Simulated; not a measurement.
The numbers below are computed, except where a source is named.
Species: Cd. Configuration: [Ar] 3d10 4s2 4p5.75 4d10 5s2 6s0.25 (fractional occupations, a model configuration). Level of theory: Dirac Kohn-Sham, PBE, spin-unpolarised, spherical densities, finite nucleus; open shells are shared between the two j in proportion to 2j + 1; Fermi nuclear charge, rms radius 4.6087 fm (a radial shooting solver on a logarithmic mesh with Libxc functionals).

Spin-orbit splittings of the eigenvalues, e(l+1/2) - e(l-1/2), with zeta = 2 splitting/(2l+1) and mean radii in bohr:

| shell | occ. | splitting (eV) | zeta (eV) | <r> j=l-1/2 | <r> j=l+1/2 |
|---|---|---|---|---|---|
| 2p | 6 | 192.5 | 128.3 | 0.1112 | 0.1164 |
| 3p | 6 | 34.37 | 22.92 | 0.3494 | 0.3604 |
| 3d | 10 | 6.985 | 2.794 | 0.3326 | 0.3361 |
| 4p | 5.75 | 5.853 | 3.902 | 0.9371 | 0.9678 |
| 4d | 10 | 0.7142 | 0.2857 | 1.258 | 1.277 |

Run time: the run behind this took 0.14 s (wall time) on one thread (processor not recorded).
